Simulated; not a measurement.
A set of 12 reactions (group exchange), with CCSD(T)/CBS values in kJ/mol:

```
                                                                     reaction     ΔE
            `O[SiH2][SnH2][SiH3]` + `CCl` → `[SiH3][SnH2][CH2]Cl` + `O[SiH3]`   44.4
           `[O]=[Nb]([OH])([F])[Cl]` + CH₄ → `[CH3][Nb](=[O])([OH])[F]` + HCl  172.3
                                          `CC[Si]Cl` + CH₄ → `C[Si]Cl` + `CC`   -2.7
                         `C[SiH2]NPS` + `[GaH3]` → `S[PH][GaH2]` + `C[SiH2]N`  -62.5
                                `BO[SiH](O)F` + `C=C` → `BO[SiH](F)C=C` + H₂O  105.1
  `B[CH2][AlH][GeH3]` + `C1=C[SiH2]O1` → `BC1=C[SiH2]O1` + `[CH3][AlH][GeH3]`   19.6
            `CC(F)[SiH2][CH2][InH2]` + `C=O` → `O=C[SiH2][CH2][InH2]` + `CCF`   28.9
`[NH2][AlH][CH2][SiH3]` + `C[SiH2]Cl` → `[NH2][AlH][CH2][SiH2]Cl` + `C[SiH3]`   -5.6
                `CC[SiH2]SC` + `COC(=S)[TeH]` → `CC[SiH2][TeH]` + `COC(=S)SC`  -27.0
                              `CC[Se][SiH3]` + CH₃NH₂ → `NC[Se][SiH3]` + `CC`   -8.4
                      `[F][GeH2][CH2][SiH3]` + BH₃ → `B[CH2][GeH2][F]` + SiH₄  -22.7
                        `[F][SnH2][CH2]Cl` + CH₄ → `[CH3][SnH2][CH2]Cl` + H–F   74.5
```

Computed with an electronic-structure code on PBE0-D4/def2-TZVP structures; ΔE is electronic, products minus reactants. CCSD(T)/CBS adds triple-zeta CCSD(T) − MP2 to the extrapolated MP2 energy (def2 sets, frozen cores). This one scheme is used for every species. Functionals use def2-TZVPP. B3LYP here is the variant with VWN-RPA as its local correlation; programs differ in this. def2 core potentials past Kr. For Ga, Ge, In, Nb, Se, Sn, Te outer-core shells are correlated without core-valence functions, which leaves a few kJ/mol of doubt a bond. Scalar relativity is left out up to krypton. One conformer a species, not always the lowest. Close contacts that the SMILES don't draw, and that count in the energies: Ga···S 2.53 Å in `S[PH][GaH2]`; In···F 2.49 Å in `CC(F)[SiH2][CH2][InH2]`.

Give the mean, mean absolute and largest difference (level minus CCSD(T)/CBS, kJ/mol) for: PBE-D4, PBE0-D4, B3LYP-D4, ωB97X-V, ωB97M-V, B2PLYP, PBE, B3LYP, MP2/def2-TZVPP, SCS-MP2/def2-TZVPP, CCSD/def2-TZVPP, HF/def2-QZVPP, MP2/def2-QZVPP, SCS-MP2/def2-QZVPP. (Best estimate.)

The calculation gave: 
```json
{"level": "PBE-D4", "mean": "-1.0", "mean absolute": "5.8", "largest": "13.3"}
{"level": "PBE0-D4", "mean": "-0.7", "mean absolute": "4.7", "largest": "12.8"}
{"level": "B3LYP-D4", "mean": "2.1", "mean absolute": "5.5", "largest": "14.9"}
{"level": "ωB97X-V", "mean": "1.9", "mean absolute": "4.4", "largest": "14.6"}
{"level": "ωB97M-V", "mean": "1.3", "mean absolute": "3.7", "largest": "11.9"}
{"level": "B2PLYP", "mean": "1.4", "mean absolute": "5.6", "largest": "14.4"}
{"level": "PBE", "mean": "-1.6", "mean absolute": "7.4", "largest": "-20.9"}
{"level": "B3LYP", "mean": "1.1", "mean absolute": "8.1", "largest": "22.5"}
{"level": "MP2/def2-TZVPP", "mean": "0.0", "mean absolute": "3.2", "largest": "10.9"}
{"level": "SCS-MP2/def2-TZVPP", "mean": "1.0", "mean absolute": "3.5", "largest": "8.9"}
{"level": "CCSD/def2-TZVPP", "mean": "-0.3", "mean absolute": "2.3", "largest": "6.2"}
{"level": "HF/def2-QZVPP", "mean": "4.8", "mean absolute": "12.9", "largest": "32.3"}
{"level": "MP2/def2-QZVPP", "mean": "0.6", "mean absolute": "2.6", "largest": "11.4"}
{"level": "SCS-MP2/def2-QZVPP", "mean": "1.6", "mean absolute": "3.6", "largest": "9.2"}
```

The largest T1 diagnostic in the set is 0.022, for `[O]=[Nb]([OH])([F])[Cl]` (customary mark 0.02).

CCSD(T)/CBS is a level of theory with its own doubt, and the functionals carry their triple-zeta basis error, so these figures describe this set and don't rank the functionals.

Wall times of runs on species here (2 to 16 atoms): PBE-D4/def2-TZVPP single point (45 runs), 0.2 to 4.9 s each on 2 to 4 threads, plus one NVIDIA H100 GPU for 4 of the runs; B3LYP-D4/def2-TZVPP single point (45 runs), 0.25 to 8.5 s each on 2 to 4 threads, plus one NVIDIA H100 GPU for 4 of the runs; wB97X-V/def2-TZVPP single point (45 runs), 0.4 to 13 s each on 2 to 4 threads, plus one NVIDIA H100 GPU for 4 of the runs; CCSD(T)/def2-QZVPP single point (11 runs), 0.75 s to 4.8 min each on 2 threads, plus one NVIDIA H100 GPU for one of the runs; MP2/def2-QZVPP single point (33 runs), 4.3 s to 1.9 min each on 2 to 4 threads, plus one NVIDIA H100 GPU for 4 of the runs; PBE0-D4/def2-TZVP vibrational analysis (32 runs), 0.8 s to 4 min each on 2 to 4 threads, plus one NVIDIA H100 GPU for 2 of the runs. They ran on various AMD EPYC, Arm Neoverse and Intel Xeon processors (where recorded). Some hosts and some GPUs were shared with other jobs. The program was a development build.
